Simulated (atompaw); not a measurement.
## PBE PAW (atompaw) dataset for Al, scalar-relativistic all-electron reference.

atompaw 4.2.0.5 input, output lines left out:

```
Al 13
GGA-PBE scalarrelativistic loggrid 1500 logderivrange -3 5 201
3 3 0 0 0 0
3 1 1
0 0 0
c
c
v
c
v
1
2.45 1.85 2.10 2.35
y
-0.1
n
y
0.3
n
modrrkj vanderbiltortho besselshape
bessel
2.45
2.45
2.10
2.10
```

All-electron outer shells of the reference configuration (PBE, scalar-relativistic, ld1.x):

| shell | level (eV) | outermost node (bohr) | outermost maximum (bohr) |
| --- | --- | --- | --- |
| 2s | -108.17 | 0.16 | 0.50 |
| 2p | -69.64 | – | 0.43 |
| 3s | -7.75 | 0.80 | 2.09 |
| 3p | -2.71 | 0.82 | 2.64 |

Q: Is a potential produced?

A: No. atompaw 4.2.0.5 stopped with "atompaw: The overlap operator has at least one negative eigenvalue!": the overlap operator built from these waves and projectors is not positive definite.

Cost: the atompaw run behind this lasted 1.9 s of wall time on one thread (processor not recorded).
